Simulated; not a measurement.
The structure below was handed to an optimiser as a first guess. SiO(CH3)2, start shape: T-shaped; pre-relaxed with PBE0/def2-TZVP. The geometry shown is the pre-relaxed one.

```xyz
10

Si    -0.5061     0.0000     0.6066
O     -1.5036     0.0000     1.7533
C     -1.0197     0.0000    -1.1787
H     -0.1710     0.0000    -1.8646
H     -1.6404    -0.8777    -1.3778
H     -1.6404     0.8777    -1.3778
C      1.3350     0.0000     0.8347
H      1.5935     0.0000     1.8933
H      1.7763    -0.8794     0.3555
H      1.7763     0.8794     0.3555
```
Charge 0, spin multiplicity 1.

Task: Describe the outcome of relaxing it with frozen-core MP2/def2-TZVP, restricted.

Result: After 5 energy evaluations the energy has fallen by 0.14 kcal/mol and the intended bonds are there, in a shape that is trigonal planar. The end point (Cs): first-order saddle, 82i cm⁻¹. The lowest imaginary mode moves mainly H6, H5, H4. The symmetry of the start probably held the run here.
Pushed off the saddle, the structure relaxes by a further 0.33 kcal/mol and now the bonds are those of the previous point, in a shape that is trigonal planar (now against before: another conformation, C–Si–C–H torsions 58/59/60/179/180° against 0/59/122/180°). The end point (C2v): minimum.

Final distances Si1–O2 1.534 Å, Si1–C3 1.859 Å, Si1–C7 1.859 Å; angles at Si1 111, 124, 124°.

Bonds are judged by distance (1.2 times the sum of covalent radii, 1.32 for bridging hydrogen, 1.5 where pieces are held stiffly; atoms across a flat four-ring of two O, N, S or halogen bridges, and doubly bridged s-block atoms, are not joined).
